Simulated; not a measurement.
Results at the PBE0-D4/def2-TZVP geometry: size of the dipole moment (B3LYP/def2-TZVPP) 2.18 D; LUMO energy (B3LYP/def2-TZVPP) -0.78 eV; HOMO energy (ωB97M-V/def2-TZVPP) -9.88 eV.

Q: Which molecule gave them?
A. `C=C(F)B(S)Cl`
B. `F[SiH]1BC1`
C. `CC1C=N1`
D. `[C-]#[N+]CC`

A: C. The others give `F[SiH]1BC1`: 0.94, -1.85, -9.28; `[C-]#[N+]CC`: 3.99, 0.28, -11.14; `C=C(F)B(S)Cl`: 1.74, -2.24, -9.97.

B3LYP here is the variant with VWN-RPA as its local correlation; programs differ in this.

Wall-clock times of runs on species here: PBE0-D4/def2-TZVP vibrational analysis (3 runs), 50 to 97 s each. They ran on 2 to 4 threads of Arm Neoverse V1. Shared hosts; development build.
